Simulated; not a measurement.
Mulliken charges of CCl$_{3}$GeNO (`O=C=[N][Ge]([Cl])([Cl])[Cl]`) from ωB97M-V/def2-TZVPP (PBE0-D4/def2-TZVP geometry).

```
atom   x (Å)   y (Å)   z (Å)  charge (e)
  O1   0.400   2.605   1.370      -0.196
  C2   0.147   1.768   0.610       0.339
  N3  -0.142   0.961  -0.240      -0.319
 Ge4  -0.095  -0.833  -0.393       0.758
 Cl5  -1.458  -1.710   0.971      -0.196
 Cl6   1.858  -1.548   0.007      -0.195
 Cl7  -0.649  -1.312  -2.370      -0.192
```

By hand: the dipole of these point charges (1 e Å = 4.8032 D).

Σ q r = (-0.007, 0.040, -0.020) e Å, of length 0.045 e Å = 0.22 D.

How does the dipole of the full density compare? (An estimate is asked.)

The calculation gave: (-0.015, -0.117, -0.057) e Å, 0.63 D; the point charges give 0.35 times that, at 125° from its direction, so they point the opposite way.

Point charges leave out the atoms' own dipoles, such as those of lone pairs, and Mulliken's split depends on the basis, so the two needn't agree.

Wall times of runs on this molecule (7 atoms): PBE0-D4/def2-TZVPP single point, 7 s; B97M-V/def2-TZVPP single point, 12 s; PBE0-D4/def2-TZVP relaxation, 52 s; PBE0-D4/def2-TZVP vibrational analysis, 4.3 min. They ran on 4 threads of Arm Neoverse V2. The hosts were shared, and the program was a development build.
